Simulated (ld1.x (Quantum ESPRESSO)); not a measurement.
# Bk (Z = 97), TM: configuration errors across variants

- Element: Bk (Z = 97)
- Generator: ld1.x (Quantum ESPRESSO) 7.5
- Type: norm-conserving Troullier–Martins (Kleinman–Bylander form)
- Functional: PBEsol
- Relativity: fully relativistic
- Frozen core: [Rn] 5f8
- Valence charge: 3
- Reference configuration: 6d1 7s1.5 7p0.5
- Partial waves: 7s (bound): rc 2.40 bohr; 7p (bound): rc 4.10 bohr; 6d (bound): rc 2.85 bohr
- Local potential: all-electron potential smoothed inside 4.00 bohr (lloc = -1)
- Core correction: none

Open shells are filled in proportion to 2j + 1 (rel_dist='average').

All-electron excitation energies from the reference (eV): (1) 6d1 7s2 7p0 -1.771; (2) 6d1 7s1 7p0 5.529; (3) 6d1 7s0 7p0 18.529; (4) 6d0 7s2 7p1 -0.550; (5) 6d2 7s1 7p0 0.967; (6) 6d1.5 7s1.5 7p0 -0.415; (7) 6d0 7s2 7p0 3.407.

Tests that are not counted but printed errors over 1 eV. “wave 7s (bound): rc 2.40 bohr becomes 7s (bound): rc 1.94 bohr”: 6d2 7s1 7p0 (solver errors, printed error -25.6 eV).

1 further variants failed, have other tests or too few solved ones, and are left out.

A true bound ghost makes a file unfit for plane-wave use even where its test errors are small: the radial tests pick states by their node count and pass the ghost by. Where a test does run into it, the solver fails or the error is huge.

Errors AE − PS in meV (a dash: test not solved or not reliable):

```csv
change,(1),(2),(3),(4),(5),(6),(7),bound ghosts
base,-0.4,-6.5,+55,+117,+34,+7.1,+144,none
wave 7s (bound): rc 2.40 bohr becomes 7s (bound): rc 1.94 bohr,+2.1,-3.4,+156,+251,–,+12,+301,s
wave 7s (bound): rc 2.40 bohr becomes 7s (bound): rc 2.98 bohr,-0.4,-7.3,+34,+70,+17,+4.4,+73,none
wave 7s (bound): rc 2.40 bohr becomes 7s (bound): rc 3.22 bohr,-0.4,-7.3,+34,+70,+17,+4.4,+73,none
```

**Question.** Give the same row for: wave 7s (bound): rc 2.40 bohr becomes 7s (bound): rc 2.08 bohr.

**Answer.** +1.9, -3.9, +131, +239, +67, +12, +291; bound ghosts: s.

Cost: 5 timed runs behind this needed 4.6 to 4.7 s of wall time each (median 4.7 s), on one thread (processor not recorded).
